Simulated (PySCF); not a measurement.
Simulated absorption spectrum

Species: In(SMe2)Cl3, C2H6Cl3InS.
SMILES: `C[S](C)->[In]([Cl])([Cl])[Cl]`

The calculation used TDDFT wB97X-D/def2-SVPD, vertical, gas phase, core orbitals frozen in the response, def2 core potentials past Kr (PySCF). Isolated species at its PBE0-D3(BJ)/def2-SVP geometry, gas phase. Spin–orbit coupling is left out.

Broadening: Gaussians 0.3 eV wide at half height, area fixed by f = 4.319×10⁻⁹ ∫ε dν̃. The cross-section is σ = 3.8235×10⁻²¹ ε cm², given in Mb (10⁻¹⁸ cm²). The width is an assumption, not a result. The curve ends short of the highest state used, and states not computed would add to its high-energy end.

(E (eV), σ (Mb)): (5.24, 0.01), (5.28, 0.02), (5.33, 0.10), (5.37, 0.27), (5.42, 0.85), (5.46, 1.90), (5.51, 4.57), (5.55, 8.34), (5.59, 14.00), (5.64, 23.98), (5.68, 34.08), (5.73, 48.45), (5.77, 60.32), (5.82, 73.81), (5.86, 81.89), (5.91, 86.21), (5.95, 83.74), (5.99, 75.86), (6.04, 60.21), (6.08, 45.65), (6.13, 28.62), (6.17, 17.85), (6.22, 8.83), (6.26, 4.80), (6.31, 2.69), (6.35, 2.63), (6.39, 3.54), (6.44, 5.52), (6.48, 7.33), (6.53, 9.18), (6.57, 9.86), (6.62, 9.38), (6.66, 8.07), (6.71, 5.83), (6.75, 4.03), (6.80, 2.21)

Task: Locate the maxima and give the states behind the curve.

Result: 210 nm (5.91 eV), ε about 23000, made up of S2 (15%), S4 (28%), S5 (27%) and S6 (27%); 188 nm (6.58 eV), ε about 2600, made up of S7 (100%) (ε in L mol⁻¹ cm⁻¹; maxima over ε = 5, shares over 10%). The states used: S1 5.69 eV (f 0.0001); S2 5.76 eV (f 0.080); S3 5.84 eV (f 0.0041); S4 5.89 eV (f 0.072); S5 5.97 eV (f 0.075); S6 5.98 eV (f 0.078); S7 6.58 eV (f 0.029); S8 6.77 eV (f 0.0001); S9 7.39 eV (f 0.169).

Task: What would ε be at 5.91 eV, the highest of these maxima, with half the width (0.15 eV)?

Result: About 30900 L mol⁻¹ cm⁻¹ against 22600, a factor of about 1.4; a lone state at its own centre would give exactly 2.

Task: On this curve, what absorbance would a 10⁻³ mol/L sample give at 222 nm over a 1 cm path?

Result: 222 nm is 5.585 eV, where ε is about 3400 L mol⁻¹ cm⁻¹, so A = ε c l ≈ 3.4 (Beer–Lambert, with the gas-phase spectrum and the assumed width).

Task: Coming from long wavelengths, where does ε first pass 100 L mol⁻¹ cm⁻¹?

Result: At about 230 nm (5.38 eV), 0.30 eV below S1.

The vertical ionisation energy (ΔSCF) is 10.50 eV, 3.11 eV above S9.

Timing: the TDDFT wB97X-D/def2-SVPD run behind this (13 atoms in its input) needed 5.1 min on one thread of Intel Xeon Platinum 8375C, with a peak memory of 1.3 GiB. The host was shared with other jobs.
